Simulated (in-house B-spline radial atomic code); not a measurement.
Ionisation energies along the 97-electron series, configuration [Rn] 5f11, as differences of self-consistent energies. NIST's values go from ground level to ground level; the uncertainty of those that are theory runs from under 0.1 % in few-electron ions to several per cent in heavy many-electron ones. Computed with an all-electron radial atomic-structure program (B-spline basis): non-relativistic Hartree-Fock, average of the configuration, point nuclei.

For ions that NIST doesn't list, the configuration is carried over from the isoelectronic series.

This level leaves out relativity, spin-orbit splitting included, which matters for heavy ions.

```csv
ion,configuration after,ionisation energy (eV),IE/(q+1)² (eV),tabulated value (eV),tabulated kind,computed minus tabulated (eV)
Sg9+,[Rn] 5f10,194.8,1.9481,170,tabulated theory,24.8
Bh10+,[Rn] 5f10,224.0,1.8515,198,tabulated theory,26.0
Hs11+,[Rn] 5f10,254.6,1.768,227,tabulated theory,27.6
Mt12+,[Rn] 5f10,286.5,1.695,257,tabulated theory,29.5
Ds13+,[Rn] 5f10,319.6,1.6307,288,tabulated theory,31.6
Rg14+,[Rn] 5f10,354.0,1.5735,-,-,-
Cn15+,[Rn] 5f10,389.7,1.5224,-,-,-
Fl17+,[Rn] 5f10,464.8,1.4346,-,-,-
Mc18+,[Rn] 5f10,504.2,1.3967,-,-,-
Lv19+,[Rn] 5f10,544.8,1.362,-,-,-
Ts20+,[Rn] 5f10,586.6,1.3301,-,-,-
Og21+,[Rn] 5f10,629.6,1.3008,-,-,-
```

Timing: 24 timed runs behind this took 0.08 to 0.32 s of wall time each (median 0.15 s), on one thread (processor not recorded).
